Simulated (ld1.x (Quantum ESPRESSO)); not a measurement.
# Cutoff test, At, TM

* Element: At (Z = 85)
* Generator: ld1.x (Quantum ESPRESSO) 7.5
* Type: norm-conserving Troullier–Martins (Kleinman–Bylander form)
* Functional: LDA (PZ)
* Relativity: scalar-relativistic
* Frozen core: [Xe] 4f14 5d10
* Valence charge: 7
* Reference configuration: 6s2 6p4 (charge +1)
* Partial waves: 6s (bound): rc 1.80 bohr; 6p (bound): rc 2.10 bohr
* Local potential: all-electron potential smoothed inside 2.28 bohr (lloc = -1)
* Core correction: none

The pseudo-atom Hamiltonian at the reference potential is diagonalised in spherical Bessel functions j_l(qr) that vanish at 20 bohr, with q² up to the cutoff. All-electron valence levels (Ry): 6s -2.0715, 6p -1.0803.

**Question.** How do the lowest levels (Ry) of each channel move with the cutoff, and are there ghosts?

**Answer.**

```json
{"cutoff (Ry)": "8", "s #1": "-1.9830", "s #2": "-0.3930", "p #1": "-1.0587", "p #2": "-0.2249", "d #1": "-0.6256", "f #1": "-0.0567", "Σ f·Δε (mRy)": "268.5"}
{"cutoff (Ry)": "10", "s #1": "-2.0268", "s #2": "-0.3993", "p #1": "-1.0668", "p #2": "-0.2256", "d #1": "-0.6652", "f #1": "-0.0568", "Σ f·Δε (mRy)": "148.6"}
{"cutoff (Ry)": "15", "s #1": "-2.0570", "s #2": "-0.4037", "p #1": "-1.0794", "p #2": "-0.2269", "d #1": "-0.7029", "f #1": "-0.0569", "Σ f·Δε (mRy)": "37.5"}
{"cutoff (Ry)": "18", "s #1": "-2.0580", "s #2": "-0.4038", "p #1": "-1.0801", "p #2": "-0.2270", "d #1": "-0.7112", "f #1": "-0.0569", "Σ f·Δε (mRy)": "32.8"}
{"cutoff (Ry)": "25", "s #1": "-2.0625", "s #2": "-0.4052", "p #1": "-1.0804", "p #2": "-0.2271", "d #1": "-0.7137", "f #1": "-0.0569", "Σ f·Δε (mRy)": "22.5"}
{"cutoff (Ry)": "30", "s #1": "-2.0679", "s #2": "-0.4066", "p #1": "-1.0809", "p #2": "-0.2272", "d #1": "-0.7139", "f #1": "-0.0569", "Σ f·Δε (mRy)": "9.8"}
{"cutoff (Ry)": "35", "s #1": "-2.0708", "s #2": "-0.4074", "p #1": "-1.0811", "p #2": "-0.2272", "d #1": "-0.7140", "f #1": "-0.0569", "Σ f·Δε (mRy)": "3.0"}
{"cutoff (Ry)": "45", "s #1": "-2.0715", "s #2": "-0.4076", "p #1": "-1.0812", "p #2": "-0.2272", "d #1": "-0.7140", "f #1": "-0.0569", "Σ f·Δε (mRy)": "1.5"}
{"cutoff (Ry)": "50", "s #1": "-2.0716", "s #2": "-0.4076", "p #1": "-1.0812", "p #2": "-0.2272", "d #1": "-0.7140", "f #1": "-0.0569", "Σ f·Δε (mRy)": "1.2"}
{"cutoff (Ry)": "60", "s #1": "-2.0720", "s #2": "-0.4077", "p #1": "-1.0812", "p #2": "-0.2272", "d #1": "-0.7140", "f #1": "-0.0569", "Σ f·Δε (mRy)": "0.4"}
{"cutoff (Ry)": "70", "s #1": "-2.0721", "s #2": "-0.4078", "p #1": "-1.0812", "p #2": "-0.2272", "d #1": "-0.7140", "f #1": "-0.0569", "Σ f·Δε (mRy)": "0.1"}
{"cutoff (Ry)": "400", "s #1": "-2.0722", "s #2": "-0.4078", "p #1": "-1.0812", "p #2": "-0.2272", "d #1": "-0.7140", "f #1": "-0.0569", "Σ f·Δε (mRy)": "0.0"}
```

Result: ghost state, extra bound levels that the all-electron valence spectrum of the same l lacks: d at -9.7 eV (a true bound ghost makes a file unfit for plane-wave use); 10 mRy is reached at 30 Ry and 1 mRy at 55 Ry.

Cost: the run behind this took 2.3 s of wall time on one thread (processor not recorded).
